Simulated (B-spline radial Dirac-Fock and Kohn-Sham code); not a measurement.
## Energy-loss ionisation edge M4 of Tm

System: atomic thulium, configuration [Xe] 4f13 6s2. The computed values come from a radial finite-basis atomic code: the first Born approximation with generalised oscillator strengths from a Dirac-Hartree-Slater potential (longitudinal and transverse terms; continuum final states only, so no white lines or fine structure). The edge is taken at 1515.0 eV (tabulated value).

Input file task.json (cfg lists n, l and occupation; rrms is the nuclear radius in fm):

```json
{"items": [{
  "Z": 69,
  "q": 0,
  "cfg": [[1, 0, 2], [2, 0, 2], [2, 1, 6], [3, 0, 2], [3, 1, 6], [3, 2, 10], [4, 0, 2], [4, 1, 6], [4, 2, 10], [4, 3, 13], [5, 0, 2], [5, 1, 6], [6, 0, 2]],
  "A": 169,
  "rrms": 5.2256,
  "do": "eels",
  "beams": [[60, 5], [60, 100], [80, 50], [80, 100], [100, 5], [100, 10], [100, 100], [120, 5], [120, 50], [120, 100], [200, 20], [200, 50], [300, 20], [300, 50]],
  "edges": {"M4": 1515.0}
}]}
```

Run with: `python xray2_run.py task.json out`

Generalised oscillator strength df/dE of the whole subshell in 10⁻³ per eV, against momentum transfer:

```
q (1/a₀)  50 eV above  150 eV above  200 eV above  300 eV above
  0.0400         4.67          4.15          3.86          3.34
  0.0527         4.67          4.15          3.86          3.34
  0.0695         4.67          4.15          3.86          3.34
  0.0916         4.67          4.15          3.86          3.34
   0.121         4.67          4.15          3.86          3.34
   0.159         4.67          4.15          3.85          3.34
   0.210         4.67          4.15          3.85          3.34
   0.277         4.67          4.15          3.85          3.34
   0.365         4.66          4.14          3.85          3.33
   0.481         4.65          4.14          3.84          3.33
   0.634         4.63          4.12          3.83          3.32
   0.836         4.60          4.10          3.81          3.31
    1.10         4.55          4.06          3.78          3.30
    1.45         4.46          4.00          3.73          3.26
    1.91         4.30          3.89          3.64          3.21
    2.52         4.05          3.70          3.49          3.11
    3.33         3.65          3.40          3.24          2.93
    4.39         3.07          2.94          2.83          2.64
    5.78         2.31          2.29          2.24          2.17
    7.62         1.46          1.51          1.51          1.52
    10.0        0.738         0.787         0.802         0.836
    13.2        0.295         0.318         0.327         0.347
    17.5        0.106         0.113         0.117         0.124
    23.0       0.0369        0.0399        0.0412        0.0438
    30.3      0.00998        0.0109        0.0113        0.0122
    40.0      0.00184       0.00201       0.00209       0.00225
```

As q goes to zero the values tend to the optical oscillator strength. At 300 eV above the edge the largest value on this grid is at q = 0.0400 per a₀; a free electron at rest would take up the loss of 1815 eV at q = 11.5 per a₀, where the Bethe ridge forms once the loss is well above the edge energy.
